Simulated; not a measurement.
Isoelectronic series with 12 electrons, each ion in its NIST ground configuration. All-electron calculation, scalar-relativistic Kohn-Sham, PBE, spin-polarised, spherical densities, point nucleus. Program: a radial shooting solver on a logarithmic mesh with Libxc functionals. Total energies (hartree) and orbital eigenvalues (eV):

ion    configuration  E (hartree)         3s         2p         2s         1s
Mg          [Ne] 3s2   -200.27984    -4.7055   -46.6138   -79.8455  -1259.651
Cl5+        [Ne] 3s2   -454.19581   -89.4186  -276.3375  -336.9459  -2839.867
Ti10+       [Ne] 3s2   -815.77070  -253.8434  -680.9897  -771.6717  -5118.170
Co15+       [Ne] 3s2  -1286.19689  -496.3287  -1258.533  -1383.440  -8101.500
Ge20+       [Ne] 3s2  -1867.24362  -817.6719  -2009.859  -2175.462  -11802.61
Rb25+       [Ne] 3s2  -2561.17138  -1219.336  -2936.608  -3152.448  -16238.23
Mo30+       [Ne] 3s2  -3370.75822  -1703.280  -4040.923  -4320.446  -21429.17
Ag35+       [Ne] 3s2  -4299.35314  -2271.952  -5325.391  -5686.938  -27400.80
Te40+       [Ne] 3s2  -5350.95007  -2928.341  -6793.034  -7261.034  -34183.68
La45+       [Ne] 3s2   -6530.2853  -3676.051  -8447.307  -9053.741  -41814.45
Sm50+       [Ne] 3s2   -7842.9649  -4519.408  -10292.11  -11078.33  -50336.99
Ho55+       [Ne] 3s2   -9295.6326  -5463.596  -12331.80  -13350.81  -59803.90
Hf60+       [Ne] 3s2  -10896.1928  -6514.855  -14571.21  -15890.61  -70278.58
Ir65+       [Ne] 3s2  -12654.1129  -7680.726  -17015.66  -18721.42  -81837.99
Pb70+       [Ne] 3s2  -14580.8403  -8970.410  -19671.01  -21872.48  -94576.39
Fr75+       [Ne] 3s2  -16690.3919  -10395.26  -22543.63  -25380.31  -108610.9
U80+        [Ne] 3s2  -19000.2135  -11969.50  -25640.45  -29291.29  -124089.1

Time and hardware: 17 timed runs behind this took 0.15 to 0.17 s of wall time each (median 0.16 s), on one thread (processor not recorded).
